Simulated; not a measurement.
The gradient vanishes at this geometry of [CH5S]+ (point group Cs).

```xyz
7

C     -0.6865     0.1446     0.2611
S      1.0420     0.3888    -0.2615
H     -1.2849     0.8292    -0.3533
H     -0.9919    -0.8977     0.1296
H     -0.7278     0.4554     1.3128
H      1.6314    -0.6646     0.3763
H      1.0178    -0.2556    -1.4649
```
Charge +1, spin multiplicity 1.

Q: Is this stationary point a minimum or a saddle point for PBE/def2-TZVP, restricted as run? Give the evidence from the Hessian.

A: Minimum. Vibrational wavenumbers (cm⁻¹): 240, 636, 726, 759, 1020, 1073, 1158, 1316, 1404, 1405, 2545, 2555, 3003, 3101, 3130.
